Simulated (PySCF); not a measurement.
Bonds: Mo1-S2, Mo1-S5, Mo1-S8, Mo1-C23, Mo1-C25, Mo1-C27, S2-C3, S2-C10, C3-C4, C4-S5, S5-C6, C6-C7, C7-S8, S8-C9, C9-C10, C23-O24, C25-O26, C27-O28. C3 carries H11, H12; C4 carries H13, H14; C6 carries H15, H16; C7 carries H17, H18; C9 carries H19, H20; C10 carries H21, H22.

Geometry: PBE0-D3(BJ)/def2-SVP; GIAO absolute shieldings from PySCF, gas phase, scalar relativity only through the core potential, averaged over equivalent atoms.

At PBE0/pcSseg-1 (def2-TZVP on Mo) (376 basis functions):
```csv
atoms,σ (ppm)
S2/S5/S8,411.5
C23/C25/C27,-46.8
C3/C4/C6/C7/C9/C10,151.6
H11/H12/H13/H14/H15/H16/H17/H18/H19/H20/H21/H22,29.45
O24/O26/O28,-88.7
```

Question: Predict the values at KT2/pcSseg-1 (def2-TZVP on Mo) on the same geometry.

Answer: 
| atoms | σ at KT2/pcSseg-1 (def2-TZVP on Mo) | change |
| --- | --- | --- |
| S2/S5/S8 | 401.3 | -10.2 |
| C23/C25/C27 | -23.5 | +23.3 |
| C3/C4/C6/C7/C9/C10 | 149.8 | -1.8 |
| H11/H12/H13/H14/H15/H16/H17/H18/H19/H20/H21/H22 | 29.31 | -0.14 |
| O24/O26/O28 | -72.3 | +16.4 |

The largest change is at C23/C25/C27 (carbon bonded to Mo, O). Cost: 376 basis functions.

Mo is described by an effective core potential, so it has no shielding of its own here; spin–orbit effects on the atoms bonded to it, which can be large, are absent, and the values of these neighbours are rough. The averaged C atoms aren't alike in the static structure (σ from 144 to 159 ppm); the average presumes fast exchange among these sites.

Wall time of the runs with 28 atoms in the input: KT2/pcSseg-1 Mo:def2-TZVP NMR shielding, 85 s; PBE0/pcSseg-1 Mo:def2-TZVP NMR shielding, 92 s. They ran on 2 threads of AMD EPYC 9R45. Each time covers all that its run computed. The hosts were shared with other jobs.
